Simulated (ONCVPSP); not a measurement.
# Pseudopotential generation for neodymium: ONCV, PW91, fully relativistic.

Input for ONCVPSP 4.0.1:

```
# ATOM AND REFERENCE CONFIGURATION
# atsym  z   nc   nv     iexc    psfile
  Nd 60.00    9    3  -109134      upf
#
#   n    l    f
    1    0    2.00
    2    0    2.00
    2    1    6.00
    3    0    2.00
    3    1    6.00
    3    2   10.00
    4    0    2.00
    4    1    6.00
    4    2   10.00
    4    3    3.00
    5    0    2.00
    5    1    6.00
#
# PSEUDOPOTENTIAL AND OPTIMIZATION
# lmax
    3
#
#   l,   rc,      ep,       ncon, nbas, qcut
    0    1.70    0.00    4    8    3.30
    1    1.95    0.00    4    9    4.30
    2    1.45    0.40    4    8    7.50
    3    1.25    0.00    4    9   12.70
#
# LOCAL POTENTIAL
# lloc, lpopt,  rc(5),   dvloc0
    4    3    1.00    0.00
#
# VANDERBILT-KLEINMAN-BYLANDER PROJECTORs
# l, nproj, debl
    0    3    0.50
    1    2    0.70
    2    2    2.60
    3    1    0.60
#
# MODEL CORE CHARGE
# icmod, fcfact, rcfact
    3    5.50    1.45
#
# LOG DERIVATIVE ANALYSIS
# epsh1, epsh2, depsh
   -4.00    5.00    0.02
#
# OUTPUT GRID
# rlmax, drl
    6.00    0.01
#
# TEST CONFIGURATIONS
# ncnf
    4
# nvcnf
#   n    l    f
    4
    4    3    4.00
    5    0    2.00
    5    1    6.00
    6    0    2.00
#
    4
    4    3    4.00
    5    0    2.00
    5    1    6.00
    6    0    1.00
#
    3
    4    3    4.00
    5    0    2.00
    5    1    6.00
#
    4
    4    3    3.00
    5    0    2.00
    5    1    6.00
    6    0    2.00
#
```

Command:

```bash
oncvpspr.x < Nd.dat > Nd.out
```

The program printed (shortened: citation, most of the input echo, consistency checks and plot data are left out):

```
ONCVPSP  (Optimized Norm-Conservinng Vanderbilt PSeudopotential)
relativistic version 4.0.1

#   n    l    f        energy (Ha)
    1    0    2.00    -1.5948436D+03
    2    0    2.00    -2.5879152D+02
    2    1    6.00    -2.2577420D+02    -2.4489179D+02
    3    0    2.00    -5.7056618D+01
    3    1    6.00    -4.7306794D+01    -5.1122284D+01
    3    2   10.00    -3.6147028D+01    -3.6971537D+01
    4    0    2.00    -1.2253209D+01
    4    1    6.00    -9.1789021D+00    -1.0011453D+01
    4    2   10.00    -5.3438593D+00    -5.4917741D+00
    4    3    3.00    -1.1265560D+00    -1.1435895D+00
    5    0    2.00    -2.4789158D+00
    5    1    6.00    -1.7297868D+00    -1.8545559D+00

Reference configufation results
  iterations    23
  all-electron total energy (Ha)   -9.62962669D+03

Begin loop to  construct optimized pseudo wave functions
and semi-local pseudopoentials for all angular momenta

WARNING wellstate: negative energy specified for n= 6 l=  0
WARNING scattering state with energy  0.25000000
WARNING will be used for the first projector

   Wellstate for l =  0  n =  7 kap= -1
     eigenvalue =   0.2500
     asymptotic potential =   0.7500
     half-point radius =  3.3001

   Wellstate for l =  0  n =  8 kap= -1
     eigenvalue =   0.7500
     asymptotic potential =   1.2500
     half-point radius =  4.7862

Calculating optimized projector #   1

 for l=   0

    Fraction of norm inside rc  0.739652
    Optimizing pswf for qcut=   3.30 a_B^-1,  ecut=   5.43 Ha
    Residual kinetic energy error=  5.04D-02 Ha

    Energy error per electron        Cutoff
         Ha          eV             Ha
         0.01000     0.27211       27.46
         0.00100     0.02721       57.60
         0.00010     0.00272       68.19
         0.00001     0.00027      105.44

Calculating optimized projector #   2

 for l=   0

    Fraction of norm inside rc  0.040703
    Optimizing pswf for qcut=   3.30 a_B^-1,  ecut=   5.43 Ha
    Residual kinetic energy error=  2.68D-02 Ha

    Energy error per electron        Cutoff
         Ha          eV             Ha
         0.01000     0.27211        7.50
         0.00100     0.02721       20.97
         0.00010     0.00272       56.92
         0.00001     0.00027       68.04

Calculating optimized projector #   3

 for l=   0

    Fraction of norm inside rc  0.031023
    Optimizing pswf for qcut=   3.30 a_B^-1,  ecut=   5.43 Ha
    Residual kinetic energy error=  2.72D-02 Ha

    Energy error per electron        Cutoff
         Ha          eV             Ha
         0.01000     0.27211        7.56
         0.00100     0.02721       20.09
         0.00010     0.00272       51.97
         0.00001     0.00027       67.85

WARNING wellstate: negative energy specified for n= 6 l=  1
WARNING scattering state with energy  0.25000000
WARNING will be used for the first projector

   Wellstate for l =  1  n =  7 kap= -2
     eigenvalue =   0.2500
     asymptotic potential =   0.7500
     half-point radius =  4.3131

Calculating optimized projector #   1

 for l=   1

    Fraction of norm inside rc  0.724469
    Optimizing pswf for qcut=   4.31 a_B^-1,  ecut=   9.29 Ha
    Residual kinetic energy error=  1.50D-03 Ha

    Energy error per electron        Cutoff
         Ha          eV             Ha
         0.01000     0.27211        4.17
         0.00100     0.02721       12.05
         0.00010     0.00272       65.62
         0.00001     0.00027       76.62

Calculating optimized projector #   2

 for l=   1

    Fraction of norm inside rc  0.053232
    Optimizing pswf for qcut=   4.31 a_B^-1,  ecut=   9.29 Ha
    Residual kinetic energy error=  1.31D-03 Ha

    Energy error per electron        Cutoff
         Ha          eV             Ha
         0.01000     0.27211        4.25
         0.00100     0.02721        9.86
         0.00010     0.00272       25.43
         0.00001     0.00027       72.95

   Wellstate for l =  1  n =  7 kap=  1
     eigenvalue =  -1.1546

Calculating optimized projector #   1

 for l=   1

    Fraction of norm inside rc  0.771745
    Optimizing pswf for qcut=   4.31 a_B^-1,  ecut=   9.29 Ha
    Residual kinetic energy error=  1.07D-03 Ha

    Energy error per electron        Cutoff
         Ha          eV             Ha
         0.01000     0.27211        4.60
         0.00100     0.02721        9.52
         0.00010     0.00272       63.94
         0.00001     0.00027       75.94

Calculating optimized projector #   2

 for l=   1

    Fraction of norm inside rc  0.055534
    Optimizing pswf for qcut=   4.31 a_B^-1,  ecut=   9.29 Ha
    Residual kinetic energy error=  1.10D-03 Ha

    Energy error per electron        Cutoff
         Ha          eV             Ha
         0.01000     0.27211        4.64
         0.00100     0.02721        9.33
         0.00010     0.00272       28.99
         0.00001     0.00027       78.31

WARNING wellstate: moderately localized bound state found for n= 5 l=  2
WARNING scattering state with energy  0.05000000
WARNING will be used for the first projector

   Wellstate for l =  2  n =  6 kap= -3
     eigenvalue =   0.0500
     asymptotic potential =   0.5500
     half-point radius =  3.0188

   Wellstate for l =  2  n =  7 kap= -3
     eigenvalue =   2.6500
     asymptotic potential =   3.1500
     half-point radius =  2.7084

Calculating optimized projector #   1

 for l=   2

    Fraction of norm inside rc  0.060470
    Optimizing pswf for qcut=   7.50 a_B^-1,  ecut=  28.14 Ha
    Residual kinetic energy error=  3.16D-04 Ha

    Energy error per electron        Cutoff
         Ha          eV             Ha
         0.01000     0.27211        5.77
         0.00100     0.02721       21.87
         0.00010     0.00272       73.21
         0.00001     0.00027      114.45

Calculating optimized projector #   2

 for l=   2

    Fraction of norm inside rc  0.056909
    Optimizing pswf for qcut=   7.50 a_B^-1,  ecut=  28.14 Ha
    Residual kinetic energy error=  1.02D-02 Ha

    Energy error per electron        Cutoff
         Ha          eV             Ha
         0.01000     0.27211       28.17
         0.00100     0.02721       92.41
         0.00010     0.00272      145.37
         0.00001     0.00027      185.20

   Wellstate for l =  2  n =  5 kap=  2
     eigenvalue =   0.4000

   Wellstate for l =  2  n =  7 kap=  2
     eigenvalue =   1.7901

Calculating optimized projector #   1

 for l=   2

    Fraction of norm inside rc  0.179911
    Optimizing pswf for qcut=   7.50 a_B^-1,  ecut=  28.14 Ha
    Residual kinetic energy error=  1.51D-03 Ha

    Energy error per electron        Cutoff
         Ha          eV             Ha
         0.01000     0.27211       18.67
         0.00100     0.02721       38.58
         0.00010     0.00272      107.87
         0.00001     0.00027      145.68

Calculating optimized projector #   2

 for l=   2

    Fraction of norm inside rc  0.057891
    Optimizing pswf for qcut=   7.50 a_B^-1,  ecut=  28.14 Ha
    Residual kinetic energy error=  1.72D-02 Ha

    Energy error per electron        Cutoff
         Ha          eV             Ha
         0.01000     0.27211       31.44
         0.00100     0.02721      124.15
         0.00010     0.00272      148.62
         0.00001     0.00027      193.70

Calculating optimized projector #   1

 for l=   3

    Fraction of norm inside rc  0.765281
    Optimizing pswf for qcut=  12.68 a_B^-1,  ecut=  80.45 Ha
    Residual kinetic energy error=  8.15D-05 Ha

    Energy error per electron        Cutoff
         Ha          eV             Ha
         0.01000     0.27211       63.49
         0.00100     0.02721       72.08
         0.00010     0.00272       80.80
         0.00001     0.00027      213.43

Calculating optimized projector #   1

 for l=   3

    Fraction of norm inside rc  0.771307
    Optimizing pswf for qcut=  12.68 a_B^-1,  ecut=  80.45 Ha
    Residual kinetic energy error=  8.40D-05 Ha

    Energy error per electron        Cutoff
         Ha          eV             Ha
         0.01000     0.27211       63.61
         0.00100     0.02721       72.17
         0.00010     0.00272       81.01
         0.00001     0.00027      214.05

Construct Vanderbilt / Kleinmman-Bylander projectors

B matrix Hermiticity error, ll=  0  kap= -1
   1   2   -2.4370D-04
   1   3    2.5583D-04
   2   3    1.4735D-05

  Orthonormal projector coefficients -1.9615E+02  1.6273E+01  4.1040E+00

B matrix Hermiticity error, ll=  1  kap= -2
   1   2   -1.5222D-04

  Orthonormal projector coefficients  1.0148E+01  1.5482E+00

B matrix Hermiticity error, ll=  1  kap=  1
   1   2   -1.7067D-04

  Orthonormal projector coefficients  1.0099E+01  1.5241E+00

B matrix Hermiticity error, ll=  2  kap= -3
   1   2    1.1113D-04

  Orthonormal projector coefficients -1.5609E+01  4.5450E+00

B matrix Hermiticity error, ll=  2  kap=  2
   1   2   -2.4625D-04

  Orthonormal projector coefficients -1.5121E+01  4.0215E+00

 Orthonormal scalar projector coefficients, l =  1
  1.0125E+01  1.5407E+00  5.9150E-03  4.5566E-04

 Orthonormal spin-orbit projector coefficients, l =  1
 -3.7527E-01  3.6213E-01  7.8098E-02 -1.5845E-02

 Orthonormal scalar projector coefficients, l =  2
 -1.5409E+01  4.3236E+00  8.4165E-03 -1.2607E-03

 Orthonormal spin-orbit projector coefficients, l =  2
 -3.5103E-01  3.4828E-01  5.9768E-02 -4.2998E-02

 Orthonormal scalar projector coefficients, l =  3
 -9.4809E+00 -7.8592E-07

 Orthonormal spin-orbit projector coefficients, l =  3
  1.8365E-02 -1.3524E-04

Model core correction analysis
  based on d2Exc/dn_idn_j

d2excae - all-electron derivatives

   -1.813551D-02   -1.119758D-02   -8.616488D-03
   -1.119746D-02   -2.084037D-02   -1.844806D-02
   -8.616392D-03   -1.844806D-02   -1.855165D-02

d2excps - pseudofunction derivatives with no core correction

   -6.489739D-02   -2.632167D-02   -1.787999D-02
   -2.632406D-02   -2.906747D-02   -2.558173D-02
   -1.788148D-02   -2.558172D-02   -2.567556D-02

rms 2nd derivative error    1.836692E-02

rmatch, rhocmatch    1.0741    5.6309

Teter function model core charge with specified parameters

d2excps - pseudofunction derivatives with core correction

   -3.479523D-02   -1.622490D-02   -1.204329D-02
   -1.622488D-02   -2.141946D-02   -2.022476D-02
   -1.204325D-02   -2.022461D-02   -2.144859D-02

rms 2nd derivative error    6.382457E-03

Pseudoatom total energy  -56.007495

Diagnostic tests using Vanderbilt-Kleinman-Bylander pseudopotentials
  relativistic with J = L +/- 1/2 projectors

   l  kap   rcore       rmatch      e in        delta e    norm test   slope test

   0  -1   1.7025166   1.7542087  -2.4789158  -0.0000089   1.0001258   1.0001405
   0  -1   1.7025166   1.7542087   0.2500000   0.0000185   1.0003775   1.0003775
   0  -1   1.7025166   1.7542087   0.7500000   0.0000349   1.0003915   1.0003915

   1  -2   1.9536416   2.0129584  -1.7297868  -0.0000073   1.0000743   1.0000934
   1   1   1.9536416   2.0129584  -1.8545559  -0.0000021   1.0000843   1.0000876
   1  -2   1.9536416   2.0129584   0.2500000   0.0000100   1.0003637   1.0003637
   1   1   1.9536416   2.0129584   0.2295711   0.0000172   1.0003424   1.0003424

   2  -3   1.4572828   1.5015291   0.0500000   0.0000542   1.0004691   1.0004691
   2   2   1.4572828   1.5015291  -0.8099355   0.0000558   1.0005268   1.0005268
run_diag_r: lschvkbbe ERROR   2   2  -3  60  2.65000000E+00  2.33500000E+00
   2  -3   1.4572828   1.5015291   2.6500000  -0.3150000   0.0121595   0.0156069
run_diag_r: lschvkbbe ERROR   2   2   2  60  2.64353637E+00  2.32918273E+00
   2   2   1.4572828   1.5015291   2.6435364  -0.3143536   0.0476698   0.0614794

   3  -4   1.2548573   1.2929574  -1.1265560  -0.0000084   0.9999970   1.0000366
   3   3   1.2548573   1.2929574  -1.1435895   0.0000391   1.0000274   0.9999140

Diagnostic tests using Vanderbilt-Kleinman-Bylander pseudopotentials
  relativistic with scalar and spin-orbit non-local projectors

   l  kap   rcore       rmatch      e in        delta e    norm test   slope test

   0  -1   1.7025166   1.7542087  -2.4789158  -0.0000089   1.0001258   1.0001405
   0  -1   1.7025166   1.7542087   0.2500000   0.0000185   1.0003775   1.0003775
   0  -1   1.7025166   1.7542087   0.7500000   0.0000349   1.0003915   1.0003915

   1  -2   1.9536416   2.0129584  -1.7297868  -0.0000803   1.0000563   0.9999856
   1   1   1.9536416   2.0129584  -1.8545559  -0.0000687   1.0000670   1.0000048
   1  -2   1.9536416   2.0129584   0.2500000  -0.0001268   1.0004210   1.0004210
   1   1   1.9536416   2.0129584   0.2295711  -0.0001877   1.0004187   1.0004187

   2  -3   1.4572828   1.5015291   0.0500000  -0.0009138   1.0005536   1.0005536
   2   2   1.4572828   1.5015291  -0.8099355  -0.0008915   1.0006750   1.0006750
run_diag_r: lschvkbbe ERROR   2   2  -3  60  2.65000000E+00  2.33500000E+00
   2  -3   1.4572828   1.5015291   2.6500000  -0.3150000   0.0120197   0.0154156
run_diag_r: lschvkbbe ERROR   2   2   2  60  2.64353637E+00  2.32918273E+00
   2   2   1.4572828   1.5015291   2.6435364  -0.3143536   0.0475421   0.0612636

   3  -4   1.2548573   1.2929574  -1.1265560  -0.0000081   0.9999969   1.0000368
   3   3   1.2548573   1.2929574  -1.1435895   0.0000393   1.0000274   0.9999142

Ghost test for J = L + 1/2

 Testing for bound ghosts
   n   l    E NL Schr. Eq   E Basis Diag.   E Cutoff

       0                     -145.951583    120.38  WARNING - GHOST(-)
   1   0       -2.478925       -2.478904    120.38

   2   1       -1.729794       -1.729768    103.66

       2                       -2.979442    160.91  WARNING - GHOST(-)
   3   2       -0.882308       -0.849533    160.91

   4   3       -1.126564       -1.124036    246.86

 Testing for highly-localized positive-energy ghosts
       l    <radius>/rc     E Basis Diag.   E Cutoff

       0        0.214655        4.427158    120.38  WARNING - GHOST(+)

       1        0.370011        1.941553    103.66  WARNING - GHOST(+)

Ghost test for J = L - 1/2

 Testing for bound ghosts
   n   l    E NL Schr. Eq   E Basis Diag.   E Cutoff

       0                     -145.951583    120.38  WARNING - GHOST(-)
   1   0       -2.478925       -2.478904    120.38

   2   1       -1.854558       -1.854545    103.66

       2                       -3.274052    160.91  WARNING - GHOST(-)
   3   2       -0.896924       -0.866460    160.91

   4   3       -1.143550       -1.141201    246.86

 Testing for highly-localized positive-energy ghosts
       l    <radius>/rc     E Basis Diag.   E Cutoff

       0        0.214655        4.427158    120.38  WARNING - GHOST(+)

       1        0.432218        2.403076    103.66  WARNING - GHOST(+)

Test configuration 0

   n   l kap    f        eae           eps        diff
   1   0  -1  2.0000-1594.84363199
   2   0  -1  2.0000 -258.79152167
   2   1  -2  4.0000 -225.77420076
   2   1   1  2.0000 -244.89179068
   3   0  -1  2.0000  -57.05661775
   3   1  -2  4.0000  -47.30679367
   3   1   1  2.0000  -51.12228359
   3   2  -3  6.0000  -36.14702761
   3   2   2  4.0000  -36.97153668
   4   0  -1  2.0000  -12.25320892
   4   1  -2  4.0000   -9.17890213
   4   1   1  2.0000  -10.01145270
   4   2  -3  6.0000   -5.34385926
   4   2   2  4.0000   -5.49177411
   4   3  -4  1.7143   -1.12655604   -1.12656443   -8.39E-06
   4   3   3  1.2857   -1.14358946   -1.14355038    3.91E-05
   5   0  -1  2.0000   -2.47891581   -2.47892472   -8.91E-06
   5   1  -2  4.0000   -1.72978678   -1.72979407   -7.29E-06
   5   1   1  2.0000   -1.85455592   -1.85455805   -2.13E-06

    Total energies and differences
      AE_ref= -9.62962669E+03  AE_tst= -9.62962669E+03  dif=  0.00E+00
      PS_ref= -5.60074954E+01  PS_tst= -5.60074954E+01  dif=  3.55E-14
      PSP excitation error= -3.55E-14

Test configuration 1

psatom_r: WARNING lschvkbb convergence error n,l,kap,iter=   4   3  -4

4
ea(ii),et,emin,emax -7.303153E-02 -6.572838E-02 -6.572838E-02 -6.572838E-02

psatom_r: WARNING lschvkbb convergence error n,l,kap,iter=   4   3  -4

5
ea(ii),et,emin,emax -7.303153E-02 -6.572838E-02 -6.572838E-02 -6.572838E-02

psatom_r: WARNING lschvkbb convergence error n,l,kap,iter=   4   3  -4

6
ea(ii),et,emin,emax -7.303153E-02 -6.572838E-02 -6.572838E-02 -6.572838E-02

psatom_r: WARNING lschvkbb convergence error n,l,kap,iter=   1   0  -1

6
ea(ii),et,emin,emax -1.487094E+00 -1.338384E+00 -1.338384E+00 -1.338384E+00

psatom_r: WARNING lschvkbb convergence error n,l,kap,iter=   2   1   1

6
ea(ii),et,emin,emax -8.947871E-01 -8.053084E-01 -8.053084E-01 -8.053084E-01

psatom_r: WARNING lschvkbb convergence error n,l,kap,iter=   4   3  -4

7
ea(ii),et,emin,emax -7.303153E-02 -8.033468E-02 -8.033468E-02 -8.033468E-02

psatom_r: WARNING lschvkbb convergence error n,l,kap,iter=   1   0  -1

7
ea(ii),et,emin,emax -1.487094E+00 -1.635803E+00 -1.635803E+00 -1.635803E+00

psatom_r: WARNING lschvkbb convergence error n,l,kap,iter=   2   1  -2

7
ea(ii),et,emin,emax -7.174813E-01 -7.892295E-01 -7.892295E-01 -7.892295E-01

psatom_r: WARNING lschvkbb convergence error n,l,kap,iter=   2   0  -1

7
ea(ii),et,emin,emax -1.228358E-01 -1.351194E-01 -1.351194E-01 -1.351194E-01
run_config_r: WARNING for fully non-local PS atom,
 WARNING no output for configuration 2

Test configuration 2

   n   l kap    f        eae           eps        diff
   1   0  -1  2.0000-1593.95378893
   2   0  -1  2.0000 -257.87974313
   2   1  -2  4.0000 -224.86519627
   2   1   1  2.0000 -243.98456820
   3   0  -1  2.0000  -56.11493708
   3   1  -2  4.0000  -46.36551727
   3   1   1  2.0000  -50.18200020
   3   2  -3  6.0000  -35.20844948
   3   2   2  4.0000  -36.03341770
   4   0  -1  2.0000  -11.33140377
   4   1  -2  4.0000   -8.26475650
   4   1   1  2.0000   -9.09282762
   4   2  -3  6.0000   -4.44040791
   4   2   2  4.0000   -4.58665898
   4   3  -4  2.2857   -0.27680192   -0.27712221   -3.20E-04
   4   3   3  1.7143   -0.29171531   -0.29205122   -3.36E-04
   5   0  -1  2.0000   -1.70638588   -1.70131842    5.07E-03
   5   1  -2  4.0000   -0.99849326   -0.99840859    8.47E-05
   5   1   1  2.0000   -1.11010107   -1.10870326    1.40E-03
   6   0  -1  1.0000   -0.30194645   -0.30141430    5.32E-04

    Total energies and differences
      AE_ref= -9.62962669E+03  AE_tst= -9.63085061E+03  dif= -1.22E+00
      PS_ref= -5.60074954E+01  PS_tst= -5.72312120E+01  dif= -1.22E+00
      PSP excitation error= -2.05E-04

Test configuration 3

   n   l kap    f        eae           eps        diff
   1   0  -1  2.0000-1594.21236092
   2   0  -1  2.0000 -258.13654001
   2   1  -2  4.0000 -225.12214062
   2   1   1  2.0000 -244.24163163
   3   0  -1  2.0000  -56.36978846
   3   1  -2  4.0000  -46.62038240
   3   1   1  2.0000  -50.43694438
   3   2  -3  6.0000  -35.46350165
   3   2   2  4.0000  -36.28850189
   4   0  -1  2.0000  -11.58670297
   4   1  -2  4.0000   -8.52032343
   4   1   1  2.0000   -9.34823611
   4   2  -3  6.0000   -4.69628779
   4   2   2  4.0000   -4.84248690
   4   3  -4  2.2857   -0.53199527   -0.53250566   -5.10E-04
   4   3   3  1.7143   -0.54703507   -0.54757735   -5.42E-04
   5   0  -1  2.0000   -1.96413975   -1.95853981    5.60E-03
   5   1  -2  4.0000   -1.25353510   -1.25295620    5.79E-04
   5   1   1  2.0000   -1.36617251   -1.36425185    1.92E-03

    Total energies and differences
      AE_ref= -9.62962669E+03  AE_tst= -9.63045294E+03  dif= -8.26E-01
      PS_ref= -5.60074954E+01  PS_tst= -5.68342776E+01  dif= -8.27E-01
      PSP excitation error=  5.31E-04

Test configuration 4

   n   l kap    f        eae           eps        diff
   1   0  -1  2.0000-1594.26222073
   2   0  -1  2.0000 -258.21308480
   2   1  -2  4.0000 -225.19558737
   2   1   1  2.0000 -244.31300370
   3   0  -1  2.0000  -56.48083086
   3   1  -2  4.0000  -46.73100903
   3   1   1  2.0000  -50.54636177
   3   2  -3  6.0000  -35.57097570
   3   2   2  4.0000  -36.39543653
   4   0  -1  2.0000  -11.67870608
   4   1  -2  4.0000   -8.60447586
   4   1   1  2.0000   -9.43698172
   4   2  -3  6.0000   -4.76969440
   4   2   2  4.0000   -4.91757570
   4   3  -4  1.7143   -0.55599773   -0.55420787    1.79E-03
   4   3   3  1.2857   -0.57285217   -0.57098225    1.87E-03
   5   0  -1  2.0000   -1.91200867   -1.91168223    3.26E-04
   5   1  -2  4.0000   -1.17061896   -1.17081662   -1.98E-04
   5   1   1  2.0000   -1.29261862   -1.29269283   -7.42E-05
   6   0  -1  2.0000   -0.35784209   -0.35774849    9.36E-05

    Total energies and differences
      AE_ref= -9.62962669E+03  AE_tst= -9.63076358E+03  dif= -1.14E+00
      PS_ref= -5.60074954E+01  PS_tst= -5.71442287E+01  dif= -1.14E+00
      PSP excitation error= -1.59E-04
```

Note: ghosts flagged at negative energy: s at -3971.5 eV, d5/2 at -81.1 eV, d3/2 at -89.1 eV; GHOST(+) flagged for p3/2 at 52.8 eV, p1/2 at 65.4 eV, s at 120.5 eV. A true bound ghost makes a file unfit for plane-wave use.

The run took about 10 s on one core of a shared server CPU.
